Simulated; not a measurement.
Input (RPA@PBE/def2-TZVPP):

Input:
```yaml
crystal:
  periodic: [false, false, false]
  atoms:
    - {symbol: Y, position_ang: [-0.00000000, -0.00000000, -0.04795507]}
    - {symbol: H, position_ang: [0.00000000, 0.00000000, 1.87024792]}
basis:
  gaussian:
    orbitals: def2-TZVPP
hamiltonian:
  xc: pbe
magnetization: {spin_polarized: false}
correlation: {method: rpa, electrons: outside_noble_gas}
```

Output:

```
Functional definition: PBE
integrals: 0.02 GiB planned
455 factors; integrals over basis functions are off by at most 8.8e-4 eV
mean field: 0.17 GiB planned
mean field evaluation 1: about -1055.1490 eV, gradient 1.7e1 eV
mean field evaluation 2: about -1055.1373 eV, gradient 1.7e1 eV
mean field evaluation 4: about -1056.3618 eV, gradient 4.5e0 eV
mean field evaluation 8: about -1056.4384 eV, gradient 5.7e-1 eV
mean field evaluation 16: about -1056.4395 eV, gradient 1.0e-5 eV
mean field evaluation 32: about -1056.4444 eV, gradient 9.0e-2 eV
mean field evaluation 64: about -1053.6302 eV, gradient 6.9e-1 eV
mean field evaluation 96: about -1053.7951 eV, gradient 6.2e-1 eV
mean field evaluation 128: about -1051.3902 eV, gradient 2.4e1 eV
mean field -1056.43949991 eV, -38.8234355413 hartree, gradient 2.7e-7 eV, S^2 0.000000; 8 other end points of the search recorded, 0 dependent functions left out; unrestricted orbitals would lower it
4 core orbitals not correlated
reference -1044.53437937 eV, -38.3859304310 hartree; 2, 2 occupied and 64, 64 virtual orbitals, 455 factors
Total energy: -1048.63838722 eV, -38.5367499378 hartree
```
